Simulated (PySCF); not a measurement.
Identify the compound

The spectra below were simulated for a compound C7H6NP.

¹H NMR (600 MHz, computed): δ 9.38 (m, 1H), 9.19 (m, 1H), 7.89 (m, 1H), 2.71 (s, 3H).

¹³C{¹H} NMR (computed): δ 167.8 (CH), 166.9 (CH), 149.5 (C), 140.3 (CH), 124.9 (C), 122.9 (C), 27.8 (CH3).

[PySCF 2.14.0 with density-fitted response routines: σ from GIAO-PBE0/pcSseg-1; geometry: GFN2-xTB; in vacuum; relativity neglected; a single conformation; one averaged value for each set of equivalent atoms]

References, each an isolated molecule treated in the same way: ¹H and ¹³C vs TMS.

Which of these isomers gave the spectra?
A. Cc1cpcc(C#N)c1
B. Cc1cccc(C#N)p1
C. Cc1cpccc1C#N
D. C=C=Pc1cccnc1

Results:

A. 

1. 7 carbon signals for 7 carbons: no two carbons are equivalent.
2. Carbon types of the structure: 3 × C, 3 × CH, 1 × CH3, which accounts for all hydrogens.
3. δC 167.8, 166.9, 140.3: aromatic CH.
4. δC 149.5, 122.9: substituted aromatic carbon.
5. δC 124.9: nitrile carbon; C≡N carbons fall here, among the sp2 signals but without a proton.
6. δC 27.8: methyl carbon on an aromatic ring; a saturated carbon with 1 carbon neighbour and no heteroatom attached.
7. δH 9.38, 9.19, 7.89: hydrogen on an aromatic CH; aromatic region.

The others: Cc1cccc(C#N)p1 has carbons computed at 182.2, 148.5, 144.0, 141.0, 135.3, 125.5, 27.4; Cc1cpccc1C#N has carbons computed at 165.0, 162.3, 152.6, 144.0, 124.6, 117.4, 28.5; C=C=Pc1cccnc1 would give 5 signals for carbon-bound and other non-exchanging H, not 4.

Splittings by ³¹P in the carbon and heteronuclear signals aren't shown, as no couplings were computed. Shifts are as computed. Against solution values, carbons near 30 ppm lie about +3 ppm off and those near 130 ppm about +5 ppm. Of 1211 compounds with measured shifts, 218 miss one by over three times the rms of a fit or turn the order of signals round; such compounds aren't used in these exercises. No couplings were computed; multiplicities are counted from neighbouring protons, with m where these are inequivalent, close in shift, in a saturated or five-membered ring or joined by F or P, and br s for small geminal =CH2 splittings.

Cost: 4 timed runs behind this (PBE0/pcSseg-1 NMR shielding; inputs of 15 atoms) took 28 to 98 s of wall time each, on one thread of Arm Neoverse V1 or Arm Neoverse V2 (where recorded). Some hosts were shared with other jobs.
